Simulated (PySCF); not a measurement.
Family: substituted closo-dodecaborates B12X12(2-). All species are isolated molecules in the gas phase. Each species was relaxed from one start; no search for lower structures was made at this level. In the def2 sets, heavy atoms carry core potentials.

Level of theory: PBE0-D3(BJ)/def2-SVPD // B3LYP-D3(BJ)/def2-SVP (PySCF). 

```csv
species,HOMO (eV)
[B12Cl12]2-,-1.81
[B12Br12]2-,-1.94
[B12I12]2-,-1.34
[B12(CN)12]2-,[?]
[B12(BO)12]2-,-5.01
```

### Question
Complete the blanks.

### Answer

- [B12(CN)12]2-, HOMO (eV): -4.46
